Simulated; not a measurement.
Problem. Coulomb parameter of the 5f shell of the berkelium ion Bk+ in the model configuration [Rn] 5f9 7s1, as a second difference U = [E(n + 0.25) + E(n - 0.25) - 2 E(n)] / (0.25)^2 with all orbitals relaxed. "Bare": the charge of the atom changes with n. "Screened": the 7s shell takes up the change at fixed total charge, which measures U(5f,5f) + U(7s,7s) - 2 U(5f,7s). Calculated with a radial shooting solver on a logarithmic mesh with Libxc functionals: Dirac Kohn-Sham, PBEsol, spin-unpolarised, spherical densities, point nucleus; open shells are shared between the two j in proportion to 2j + 1. Estimate both.

Solution. U(bare) = 11.895 eV, U(screened by 7s) = 3.410 eV.

Timing: 5 timed runs behind this took 0.17 to 0.18 s of wall time each (median 0.18 s), on one thread (processor not recorded).
